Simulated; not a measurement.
C$_{2}$H$_{8}$N$_{2}$OW, SMILES `C[O][W]([CH3])(=[NH])=[NH]` at its PBE0-D4/def2-TZVP geometry, where that method's forces vanish. The species carries charge 0 and has multiplicity 1. W: def2 effective core potential.

```xyz
14

C    -0.5758    1.9959    1.4754
O     0.2603    1.0798    0.8230
W     0.1547   -0.6119    0.0125
C     0.7590   -0.4634   -2.0192
N    -1.4957   -1.1974   -0.0752
N     1.2685   -1.7749    0.7015
H    -0.4132    1.9441    2.5560
H    -0.3290    3.0053    1.1354
H    -1.6304    1.7957    1.2620
H     0.7101   -1.4310   -2.5215
H     1.7905   -0.1024   -2.0668
H     0.1037    0.2341   -2.5489
H    -2.2157   -1.8850    0.0834
H     1.6131   -2.5889    1.1825
```

Question: What forces (eV/Å) does B3LYP-D4/def2-TZVPP give on these atoms? (Estimate.)

Answer: The calculation gave: 
```
C1  -0.195  0.280  0.183
O2   0.172  0.037 -0.034
W3   0.063  0.117 -0.045
C4   0.080  0.030 -0.268
N5  -0.454 -0.139 -0.028
N6   0.322 -0.304  0.183
H7  -0.016  0.010 -0.051
H8  -0.021 -0.045  0.024
H9   0.054  0.011  0.012
H10  0.008  0.058  0.013
H11 -0.055 -0.017 -0.012
H12  0.044 -0.037  0.016
H13  0.006  0.000  0.005
H14 -0.008 -0.001  0.004
```

B3LYP here is the variant with VWN-RPA as its local correlation; programs differ in this.

Wall times of runs on this molecule (14 atoms): PBE0-D4/def2-TZVPP single point, 4.5 s; B3LYP-D4/def2-TZVPP single point, 7.5 s; PBE0-D4/def2-TZVP relaxation, 1.8 min; PBE0-D4/def2-TZVP vibrational analysis, 5 min. They ran on 4 threads of AMD EPYC 7R43. The hosts were shared, and the program was a development build.
